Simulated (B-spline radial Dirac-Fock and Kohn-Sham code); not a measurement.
In the model described below, an N2 (4p1/2) vacancy in fermium as Fm⁶⁺, configuration [Rn] 5f8, lives for 0.068 fs, which corresponds to a natural width of 9.73 eV. Out of 1000 such holes, about 1.7 decay by emitting a photon, 931 by a Coster-Kronig transition that moves the hole within the N shell, and the rest by ordinary Auger emission. The strongest X-ray line is N2-N4 at 688.0 eV, with 76 % of the radiative rate. The strongest electron group is N2-N5N6 near 16 eV, with 11 % of the non-radiative rate. The Coster-Kronig yields by final subshell (the deeper hole where both stay in the shell) are N3 0.090, N4 0.359, N5 0.230, N6 0.128, N7 0.124. Independent-particle models tend to overestimate Coster-Kronig rates.

Calculated with a radial atomic solver, using one-electron (LDA, Dirac) transition rates at Dirac-Fock energies.
